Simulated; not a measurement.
Values are calculated unless marked as measured or tabulated.
Ge V, configuration [Ar] 3d10.

Code: a radial shooting solver on a logarithmic mesh with Libxc functionals. Model: Dirac Kohn-Sham, revPBE, spin-unpolarised, spherical densities, point nucleus.

Energy parts (hartree):
part                       energy
total                 -2095.29088
kinetic                2139.76958
electron-nucleus      -5005.62486
Hartree                 849.16483
exchange-correlation    -78.60043

Orbitals (lengths in bohr, moments of r in powers of bohr; <r^-3> diverges for s and p1/2; r(max) is where P^2 peaks; r(90%) holds 90 % of the orbital's charge):
| orbital | occ. | eigenvalue (hartree) | r(max) | <r^-3> | r(90%) | small-component weight |
|---|---|---|---|---|---|---|
| 1s1/2 | 2 | -404.5678 | 0.03072 | - | 0.0840 | 1.34e-02 |
| 2s1/2 | 2 | -52.20259 | 0.1761 | - | 0.325 | 2.60e-03 |
| 2p1/2 | 2 | -46.62760 | 0.1392 | - | 0.297 | 2.58e-03 |
| 2p3/2 | 4 | -45.45593 | 0.1421 | 958.9 | 0.302 | 2.53e-03 |
| 3s1/2 | 2 | -7.99636 | 0.5426 | - | 0.932 | 5.95e-04 |
| 3p1/2 | 2 | -6.15652 | 0.5378 | - | 0.981 | 5.45e-04 |
| 3p3/2 | 4 | -5.99925 | 0.5462 | 129.8 | 0.997 | 5.31e-04 |
| 3d3/2 | 4 | -2.87637 | 0.5017 | 14.77 | 1.20 | 4.08e-04 |
| 3d5/2 | 6 | -2.85439 | 0.5046 | 14.35 | 1.21 | 4.04e-04 |
| 4s1/2 | 0 | -1.91618 | 1.580 | - | 2.57 | 1.01e-04 |
| 4p1/2 | 0 | -1.51403 | 1.777 | - | 2.92 | 8.14e-05 |
| 4p3/2 | 0 | -1.49722 | 1.799 | 14.02 | 2.95 | 8.02e-05 |

The highest occupied level is 3d5/2 at -77.672 eV. Summed over all electrons, <r^2> = 10.66 bohr^2, which gives a Langevin (diamagnetic) susceptibility term of -8.44 x 10^-6 cm^3/mol.

Time and hardware: the calculation behind this took 0.09 s of wall time on one thread of Arm Neoverse V2. The host was shared, so the time is rough.
